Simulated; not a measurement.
Isolated molecules relaxed with PBE0-D4/def2-TZVP; ΔE leaves out vibrations. CBS: MP2 limit from def2 TZ/QZ plus the TZ coupled-cluster correction, frozen cores. This one scheme is used for every species. DFT in def2-TZVPP. For Br, Ga outer-core shells are correlated without core-valence functions, which leaves a few kJ/mol of doubt a bond. Scalar relativity is left out up to krypton. Each species was taken in one conformer, which may not be the lowest.

Reaction (cleavage of the B–Ga bond): `C[N](C)[GaH][BH]Br` + NH₃ → `NBBr` + `C[N](C)[GaH2]`

| level | ΔE (kJ/mol) | difference from CCSD(T)/CBS |
| --- | --- | --- |
| r2SCAN-D4 | -155.5 | -9.2 |
| ωB97X-V | -158.4 | -12.1 |
| ωB97M-V | -161.1 | -14.8 |
| B2PLYP | -158.7 | -12.4 |
| PBE | -149.2 | -2.9 |
| r2SCANh | -158.5 | -12.2 |
| LC-ωPBE | -163.4 | -17.1 |
| MP2/def2-SVP | -179.9 | -33.6 |
| CCSD/def2-SVP | -174.4 | -28.1 |
| MP2/def2-TZVPP | -155.3 | -9.0 |
| CCSD(T)/CBS | -146.3 | 0 |

Largest T1 diagnostic among the species: 0.015.

In def2-TZVPP, CCSD(T) changes the Hartree–Fock value by +21.7 kJ/mol (the triples alone add +2.9 kJ/mol) and MP2 changes it by +15.5 kJ/mol. From r2SCAN to r2SCAN0 (25 % exact exchange), in def2-TZVPP and without D4, ΔE moves by −4.5 kJ/mol. Leaving LDA and LC-ωPBE aside and taking each functional with its dispersion term where it has one, the values, not all of them listed here, spread over 19.2 kJ/mol, from CAM-B3LYP-D4 to PBE-D4. LDA lies −13.8 kJ/mol from PBE without D4.

CCSD(T)/CBS has its own doubt, a few kJ/mol and more with outer-core shells, so smaller differences from it don't rank the levels.

Wall times of runs on species here (4 to 14 atoms): PBE-D4/def2-TZVPP single point (4 runs), 1.1 to 4.1 s each on 2 to 4 threads, plus one NVIDIA H100 GPU for one of the runs; PBE0-D4/def2-TZVP vibrational analysis (4 runs), 7.5 s to 3.4 min each on 2 to 4 threads, plus one NVIDIA H100 GPU for one of the runs. They ran on AMD EPYC 7R13 or Arm Neoverse V1 (where recorded). Some hosts and some GPUs were shared, and the program was a development build.
